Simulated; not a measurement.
A set of 12 reactions (group exchange), with CCSD(T)/CBS values in kJ/mol:

```
                                                                               reaction      ΔE
                  `[CH3][Zn][Te][GeH2][F]` + `CBr` → `[F][GeH2][Br]` + `[CH3][Zn][Te]C`    -4.9
          `[SiH3][CH]1[AlH][SiH2]1` + `COC1CO1` → `[SiH3]OC1CO1` + `C[CH]1[AlH][SiH2]1`   -62.1
                              `[CH3][Mg][O][SiH3]` + `OCF` → `[F][Mg][O][SiH3]` + `CCO`  -195.2
                                          `BN(C)CF` + `NC[SiH3]` → `B[SiH2]CN` + `CNCF`   170.3
                 `[SiH3]P[SiH3]` + `CO[SiH](Cl)Cl` → `CO[Si]([SiH3])(Cl)Cl` + `[SiH3]P`    29.1
                               `C=C([SeH])CO` + `N[SiH2]F` → `N[SiH](F)[SeH]` + `C=CCO`  -100.9
`[F][Sn]([F])([F])[SeH]` + `O[SiH2][SiH3]` → `O[SiH]([SiH3])[SeH]` + `[F][SnH]([F])[F]`     0.8
                                                  `BCBS` + `NC(F)S` → `NBS` + `BCC(F)S`  -118.6
                       `B[Si](B)(C)[SiH3]` + `OC1CC1` → `BC1(O)CC1` + `B[SiH](C)[SiH3]`    -9.8
                                              `N/C=C\F` + `C=CF` → `C=C(F)/C=C/F` + NH₃   -48.8
               `[SeH]C1=NC1` + `[NH]1[AlH][SiH2]1` → `[SeH][SiH]1[NH][AlH]1` + `C1=NC1`  -100.5
                                          `OCO[SiH2]S` + `CSCN` → `CS[SiH2]S` + `NCOCO`    69.2
```

Isolated molecules relaxed with PBE0-D4/def2-TZVP; ΔE leaves out vibrations. CCSD(T)/CBS adds triple-zeta CCSD(T) − MP2 to the extrapolated MP2 energy (def2 sets, frozen cores). This one scheme is used for every species. Double bonds are as drawn, so ΔE can hold a change between cis and trans. DFT in def2-TZVPP. B3LYP here is the variant with VWN-RPA as its local correlation; programs differ in this. def2 core potentials past Kr. For Br, Ge, Mg, Se, Sn, Te outer-core shells are correlated without core-valence functions, which leaves a few kJ/mol of doubt a bond. Scalar relativity is left out up to krypton. One conformer a species, not always the lowest. Close contacts that the SMILES don't draw, and that count in the energies: H···Al 1.90 Å in `[SiH3][CH]1[AlH][SiH2]1`; S···B 2.15 Å in `BCC(F)S`; H···B 1.31 Å in `B[Si](B)(C)[SiH3]`.

(1) Give the mean, mean absolute and largest difference (level minus CCSD(T)/CBS, kJ/mol) for: PBE-D4, PBE0-D4, B2PLYP, r2SCAN, B3LYP, HF/def2-TZVPP, SCS-MP2/def2-TZVPP, CCSD/def2-TZVPP, HF/def2-QZVPP, MP2/def2-QZVPP, SCS-MP2/def2-QZVPP, HF/CBS(def2), MP2/CBS(def2), CCSD/CBS(def2). (An estimate is asked.)

The largest T1 diagnostic in the set is 0.015, for `[F][SnH]([F])[F]` (customary mark 0.02).

CCSD(T)/CBS is a level of theory with its own doubt, and the functionals carry their triple-zeta basis error, so these figures describe this set and don't rank the functionals.

## Answers

(1) The program gave:
| level | mean | mean absolute | largest |
| --- | --- | --- | --- |
| PBE-D4 | 4.4 | 10.6 | 40.5 |
| PBE0-D4 | 2.3 | 7.9 | 27.5 |
| B2PLYP | 0.5 | 4.0 | 9.4 |
| r2SCAN | 2.6 | 5.4 | 22.1 |
| B3LYP | 0.5 | 6.9 | -12.6 |
| HF/def2-TZVPP | -7.5 | 17.0 | -99.3 |
| SCS-MP2/def2-TZVPP | 0.1 | 5.2 | -13.5 |
| CCSD/def2-TZVPP | -0.8 | 3.9 | -16.7 |
| HF/def2-QZVPP | -7.7 | 17.4 | -99.6 |
| MP2/def2-QZVPP | 0.8 | 5.5 | 10.7 |
| SCS-MP2/def2-QZVPP | -0.5 | 4.9 | -12.4 |
| HF/CBS(def2) | -7.7 | 17.5 | -99.6 |
| MP2/CBS(def2) | 0.5 | 4.9 | 12.2 |
| CCSD/CBS(def2) | -1.6 | 3.1 | -13.4 |

Wall-clock times of runs on species here (4 to 15 atoms): PBE-D4/def2-TZVPP single point (48 runs), 0.85 to 15 s each on 2 to 4 threads, plus one NVIDIA H100 GPU for one of the runs; PBE0-D4/def2-TZVPP single point (48 runs), 0.46 to 19 s each on 2 to 4 threads, plus one NVIDIA H100 GPU for one of the runs; CCSD(T)/def2-QZVPP single point (2 runs), 10 to 16 s each on 2 threads, plus one NVIDIA H100 GPU for one of the runs; PBE0-D4/def2-TZVP relaxation (48 runs), 2.4 s to 5.3 min each on 2 to 4 threads, plus one NVIDIA H100 GPU for 2 of the runs; CCSD(T)/def2-TZVPP single point (46 runs), 1.6 s to 16 min each on 2 to 4 threads, plus one NVIDIA H100 GPU for 2 of the runs; PBE0-D4/def2-TZVP vibrational analysis (39 runs), 7.5 s to 5.5 min each on 2 to 4 threads, plus one NVIDIA H100 GPU for one of the runs. They ran on various AMD EPYC, Arm Neoverse and Intel Xeon processors (where recorded). Some hosts and some GPUs were shared with other jobs. The program was a development build.
